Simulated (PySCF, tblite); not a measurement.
Isomers of C4H9ClOSi2. Level: GFN2-xTB in tblite, geometry and Hessian alike; calculated harmonic values, unscaled, isolated species. This tight-binding method is rough: wavenumbers can miss measured ones by several per cent, in bad cases by 10 to 20. Modes of hydrogen on silicon can be 10 to 20 % off. One conformer each.

Electronic energies: PBE0/pcSseg-1 single points on the GFN2-xTB geometries (PySCF, gas phase).

| SMILES | electronic energy, lowest = 0 (kcal/mol) |
| --- | --- |
| C/C=C1\[SiH2]O[Si@@]1(C)Cl | 9.5 |
| C=C[Si@H](Cl)C(=C)O[SiH3] | 70.4 |
| C=C1C[Si@](C)(Cl)O[SiH2]1 | 0.0 |
| C=C1[SiH2]OC[Si@]1(C)Cl | 38.5 |
| C=C1[SiH2]O[Si@@]1(Cl)CC | 17.5 |
| C=C1[SiH2]O[Si@@]1(C)CCl | 46.8 |

**Question.** How do GFN2-xTB zero-point energies change the relative energies?

**Answer.** 
| SMILES | ZPE (kcal/mol) | of it from modes above 1550 cm⁻¹ | electronic (kcal/mol) | with ZPE, lowest = 0 (kcal/mol) | lowest mode (cm⁻¹) | rings |
| --- | --- | --- | --- | --- | --- | --- |
| C=C1C[Si@](C)(Cl)O[SiH2]1 | 74.6 | 39.4 | 0.0 | 0.0 | 18i | 1 |
| C/C=C1\[SiH2]O[Si@@]1(C)Cl | 74.5 | 39.4 | 9.5 | 9.4 | 56 | 1 |
| C=C1[SiH2]O[Si@@]1(Cl)CC | 75.0 | 39.4 | 17.5 | 17.9 | 41 | 1 |
| C=C1[SiH2]OC[Si@]1(C)Cl | 74.2 | 39.1 | 38.5 | 38.1 | 33 | 1 |
| C=C1[SiH2]O[Si@@]1(C)CCl | 73.4 | 39.5 | 46.8 | 45.5 | 31 | 1 |
| C=C[Si@H](Cl)C(=C)O[SiH3] | 69.8 | 39.8 | 70.4 | 65.6 | 19i | 0 |

The zero-point energies span 5.2 kcal/mol, from `C=C[Si@H](Cl)C(=C)O[SiH3]` to `C=C1[SiH2]O[Si@@]1(Cl)CC`. Slightly imaginary modes are left out of the zero-point energy: `C=C1C[Si@](C)(Cl)O[SiH2]1` 17.6i cm⁻¹ and `C=C[Si@H](Cl)C(=C)O[SiH3]` 18.8i cm⁻¹. The order is unchanged.

**Question.** And how do the electronic energies of GFN2-xTB itself compare?

**Answer.** `C=C1C[Si@](C)(Cl)O[SiH2]1` 0.0; `C/C=C1\[SiH2]O[Si@@]1(C)Cl` 16.3; `C=C1[SiH2]O[Si@@]1(Cl)CC` 23.1; `C=C1[SiH2]OC[Si@]1(C)Cl` 40.9; `C=C1[SiH2]O[Si@@]1(C)CCl` 58.2; `C=C[Si@H](Cl)C(=C)O[SiH3]` 45.7 kcal/mol, lowest = 0. Against the energies above, taken from the same isomer `C=C1C[Si@](C)(Cl)O[SiH2]1`, the largest difference is 24.7 kcal/mol.

**Question.** What do entropy and thermal enthalpy add at 298.15 K and 1 bar (rigid rotor, harmonic oscillator, one conformer each)?

**Answer.** 
```csv
SMILES,point group,symmetry number,S (cal/(mol K)),H − H(0) (kcal/mol),ZPE + H − H(0) − TS (kcal/mol)
C/C=C1\[SiH2]O[Si@@]1(C)Cl,C1,1,106.7,7.91,50.6
C=C1[SiH2]O[Si@@]1(Cl)CC,C1,1,105.7,7.68,51.2
C=C1[SiH2]OC[Si@]1(C)Cl,C1,1,106.4,7.73,50.2
C=C1[SiH2]O[Si@@]1(C)CCl,C1,1,108.8,7.95,48.9
```

Not tabulated: `C=C1C[Si@](C)(Cl)O[SiH2]1` (lowest mode only 18i cm⁻¹); `C=C[Si@H](Cl)C(=C)O[SiH3]` (lowest mode only 19i cm⁻¹).

Wall-clock times with 17 atoms in the input: PBE0/pcSseg-1 NMR shielding in PySCF (6 runs), 39 to 59 s each. They ran on one thread of Arm Neoverse V1 or Intel Xeon. The times give a sense of scale. The hosts were shared, so the times are rough.
